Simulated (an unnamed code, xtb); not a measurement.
Pulling on the Cd1–H2 bond in CdFH (SMILES [F][CdH]) (multiplicity 1 held, fragments rigid). Energies count from the point at 1.635 Å.
Geometry at that point (charge 0, multiplicity 1):
```xyz
3

Cd     0.0000     0.0000    -0.2748
H      0.0000     0.0000    -1.9099
F      0.0000     0.0000     1.6778
```

Restricted levels (R-, RO-) in cc, def2 and unpolarised 6-31G sets keep to the state of the molecule at rest. Unrestricted levels (U-) break spin symmetry where that is lower. Levels need not reach the same state.

Cores are frozen in the correlated methods.

Programs: unnamed code; xtb for the GFN methods. Each number belongs to the level named beside it. In def2 rows elements past Kr take small-core potentials, without spin–orbit coupling. The GFN methods have no spin term and hold the electronic entropy of 300 K.

### Question
One of these levels gives 104.00 kcal/mol for the energy at R = 5.232 Å. Which one is it?
A. GFN2-xTB
B. U-MP2/def2-SVP
C. R-MP2/def2-SVP
D. R-CCSD(T)/def2-SVP

### Answer
C, R-MP2/def2-SVP. The others give 86.96 (GFN2-xTB), 68.50 (U-MP2/def2-SVP), 62.92 (R-CCSD(T)/def2-SVP). With the bond stretched this far, coupled cluster on a closed-shell reference breaks down: the R-CCSD(T) value, which falls below that of U-CCSD(T) in the same basis, is a failure of the method and not the bond's true energy.

Doubts at one or more of the structures used: a restricted determinant that unrestricted orbitals would lower (R-MP2/def2-SVP, R-CCSD(T)/def2-SVP); a spin-contaminated determinant (U-MP2/def2-SVP); other coupled-cluster roots lie near (R-CCSD(T)/def2-SVP); T1 above 0.05 (R-CCSD(T)/def2-SVP).
